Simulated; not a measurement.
Species: bromo(trifluoro)methane, CBrF3 (charge 0, singlet). 
Geometry from a B3LYP-D3(BJ)/def2-TZVP optimisation:
SMILES: FC(F)(F)Br
```xyz
5

F     -1.1956    -0.7173    -1.1179
C     -0.8186    -0.0586    -0.0267
F     -1.2666    -0.7099     1.0419
F     -1.3644     1.1531    -0.0488
Br     1.1243     0.0805     0.0367
```
Charge 0, spin multiplicity 1.

Quantity: vertical ionisation energy (to the doublet state of charge +1; each state is the SCF solution reached for its spin; the molecule has degenerate orbitals, so one determinant may break the symmetry), in eV. Cores are frozen in the correlated levels unless marked. Open shells are spin-unrestricted. Spin-orbit coupling is left out. Frozen are the shells of the preceding noble gas and the d and f shells that filled before the atom's block. Non-relativistic. CBS marks a two-point X^-3 extrapolation of the correlation energy; Hartree-Fock from the larger set.

```tsv
level	program	vertical ionisation energy (eV)
HF/aug-cc-pVDZ	unnamed code	11.14
r2SCAN/def2-TZVPD	unnamed code	11.80
B3LYP/def2-TZVPD	unnamed code	11.91
CAM-B3LYP/def2-TZVPD	unnamed code	11.99
wB97X-V/def2-TZVPD	unnamed code	11.95
RI-MP2/aug-cc-pVTZ	unnamed code	11.97
```

Q: Predict the CCSD(T)/CBS(aug-cc-pVTZ,aug-cc-pVQZ) result.

A: 12.09 eV
